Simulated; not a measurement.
Values are calculated unless marked as measured or tabulated.
Question: The mean radii <r> (bohr) of the occupied orbitals of an atom or ion are listed with their occupations. Level of theory: scalar-relativistic Kohn-Sham, PBE, spin-polarised, spherical densities, finite nucleus; Fermi nuclear charge, rms radius of each element as measured or else 0.836 A^(1/3) + 0.57 fm (a radial shooting solver on a logarithmic mesh with Libxc functionals).

| orbital | occ. | <r> |
|---|---|---|
| 1s | 2 | 0.01240 |
| 2s | 2 | 0.05188 |
| 2p | 6 | 0.04921 |
| 3s | 2 | 0.1320 |
| 3p | 6 | 0.1365 |
| 3d | 10 | 0.1238 |
| 4s | 2 | 0.2594 |

Name the element and its charge. Open shells, if any, are filled with parallel spins first.

Answer: Z = 98, californium, charge +68: Cf68+ in [Ar] 3d10 4s2. The 1s radius gives Z: for a bare nucleus <r> = (2 gamma + 1)/(2Z) with gamma = sqrt(1 - (Z/c)^2), 0.01223 bohr for Z = 98, and screening makes it slightly larger (0.01240 here). The occupations add up to 30, and the charge is Z minus that.

Cost: the calculation behind this needed 0.14 s of wall time on one thread (processor not recorded).
